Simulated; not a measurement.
[Mo(1,7-C2B9H11)(CO)3]2- (C₅H₁₁B₉MoO₃²⁻). Charge -2, multiplicity 1. Geometry r2SCAN-D4/def2-SVP; atoms count from 1.

Cartesian coordinates in Å:
```
B -1.0731 1.8465 1.2966
B -1.7928 1.1849 -0.1914
B -1.7352 0.1939 1.2693
B 0.7013 1.7069 1.1311
B -1.2951 -0.5263 -0.3045
B -0.1933 0.5159 2.0880
B 1.0585 0.9558 -0.4655
B 1.1164 -0.0389 1.0052
B -0.2873 2.1215 -0.2776
C -0.3878 -0.8308 1.0631
C -0.4752 0.6668 -1.1405
C 2.0114 -2.8108 -0.3315
C 2.0623 -1.2635 -2.4916
C -0.0811 -2.7894 -1.9998
Mo 0.8561 -1.4256 -1.0009
O 2.7150 -3.6571 0.1083
O 2.8013 -1.1373 -3.4091
O -0.6878 -3.6068 -2.6060
H -0.4939 -1.7758 1.6026
H -0.6473 0.8130 -2.2101
H -1.6154 2.7348 1.9209
H -2.8126 1.5745 -0.7158
H -2.7102 -0.1849 1.8800
H 1.4492 2.5120 1.6474
H -2.1131 -1.2752 -0.7804
H -0.1131 0.3603 3.2876
H 1.9557 1.4167 -1.1368
H 2.0653 -0.4616 1.6287
H -0.2786 3.1806 -0.8674
```

In the def2 sets Mo takes a core potential; there is no spin–orbit coupling. Single mean-field runs in def2-TZVP are fitted with def2-universal-jkfit. A multiply charged anion in the gas phase is held together partly by the finite basis. The highest occupied level of the charge -2 singlet lies above zero (up to 1.52 eV). The electron is either unbound and held by the finite basis, or the level is raised by self-interaction error.

Q: Estimate the Mulliken populations from the PBE0/def2-TZVP orbitals of the program.

A: 
| atom | charge (e) | d electrons |
| --- | --- | --- |
| B1 | -0.22 | – |
| B2 | 0.01 | – |
| B3 | 0.01 | – |
| B4 | -0.14 | – |
| B5 | -0.39 | – |
| B6 | 0.05 | – |
| B7 | -0.27 | – |
| B8 | -0.28 | – |
| B9 | 0.05 | – |
| C10 | -0.02 | – |
| C11 | -0.02 | – |
| C12 | -0.01 | – |
| C13 | -0.01 | – |
| C14 | -0.02 | – |
| Mo15 | 0.31 | 4.73 |
| O16 | -0.32 | – |
| O17 | -0.32 | – |
| O18 | -0.31 | – |
| H19 | 0.05 | – |
| H20 | 0.05 | – |
| H21 | -0.03 | – |
| H22 | -0.03 | – |
| H23 | -0.03 | – |
| H24 | -0.03 | – |
| H25 | 0.00 | – |
| H26 | -0.03 | – |
| H27 | -0.02 | – |
| H28 | -0.02 | – |
| H29 | -0.03 | – |
Mulliken values depend strongly on the basis.

Q: And the Mayer bond orders between heavy atoms (over 0.3)?

A: B5–Mo15 0.37 (2.43 Å); B7–Mo15 0.33 (2.45 Å); B8–Mo15 0.33 (2.45 Å); C12–Mo15 1.44 (1.92 Å); C13–Mo15 1.43 (1.92 Å); C14–Mo15 1.39 (1.93 Å); B1–B2 0.66 (1.78 Å); B1–B3 0.66 (1.78 Å); B1–B4 0.65 (1.79 Å); B1–B6 0.62 (1.78 Å); B1–B9 0.62 (1.78 Å); B2–B3 0.66 (1.77 Å); B2–B5 0.52 (1.79 Å); B2–B9 0.61 (1.78 Å); B2–C11 0.59 (1.70 Å); B3–B5 0.52 (1.79 Å); B3–B6 0.61 (1.78 Å); B3–C10 0.59 (1.71 Å); B4–B6 0.65 (1.77 Å); B4–B7 0.64 (1.80 Å); B4–B8 0.64 (1.80 Å); B4–B9 0.65 (1.77 Å); B5–C10 0.74 (1.67 Å); B5–C11 0.73 (1.67 Å); B6–B8 0.55 (1.79 Å); B6–C10 0.60 (1.70 Å); B7–B8 0.75 (1.78 Å); B7–B9 0.55 (1.79 Å); B7–C11 0.68 (1.70 Å); B8–C10 0.68 (1.70 Å); B9–C11 0.60 (1.70 Å); C12–O16 1.97 (1.19 Å); C13–O17 1.97 (1.18 Å); C14–O18 1.97 (1.18 Å).
